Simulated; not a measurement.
Consider the substitution at a C–N bond: `[CH3][GeH]([F])[NH]C(C)(C)C` + `[NH2][In]([F])[F]` → `CC(C)(C)[NH][In]([F])[F]` + `[CH3][GeH]([NH2])[F]`.

Program: an electronic-structure code. Geometries: PBE0-D4/def2-TZVP. ΔE: electronic, gas phase. CCSD(T)/CBS adds triple-zeta CCSD(T) − MP2 to the extrapolated MP2 energy (def2 sets, frozen cores). DFT in def2-TZVPP. def2 core potentials past Kr. For Ge, In outer-core shells are correlated without core-valence functions, which leaves a few kJ/mol of doubt a bond. Scalar relativity is left out up to krypton. Each species was taken in one conformer, which may not be the lowest.

```
             level  ΔE (eV)
           ωB97X-V    -0.03
          PBE-QIDH    -0.05
               PBE    -0.08
SCS-MP2/def2-TZVPP    -0.06
```

Task: What does CCSD(T)/CBS give? (An estimate is asked.)

Result: The calculation gave: -0.07 eV. The listed levels differ from it by 0.04, 0.02, -0.01, 0.01 eV.

Largest T1 diagnostic among the species: 0.016.

From BLYP to BHLYP (50 % exact exchange), in def2-TZVPP and without D4, ΔE moves by +0.04 eV. Leaving LDA and LC-ωPBE aside and taking each functional with its dispersion term where it has one, the values, not all of them listed here, spread over 0.04 eV, from r2SCAN-D4 to ωB97X-V.

CCSD(T)/CBS has its own doubt, a few kJ/mol and more with outer-core shells, so smaller differences from it don't rank the levels.

Wall times of runs on species here (6 to 22 atoms): PBE0-D4/def2-TZVPP single point (4 runs), 1.9 to 2.7 s each on 2 to 6 threads, plus one NVIDIA H100 GPU for 2 of the runs; PBE0-D4/def2-TZVP vibrational analysis (2 runs), 66 s to 1.8 min each on 2 to 4 threads. The processor was Arm Neoverse V1 (where recorded). Some hosts and some GPUs were shared, so the times are rough. The program was a development build.
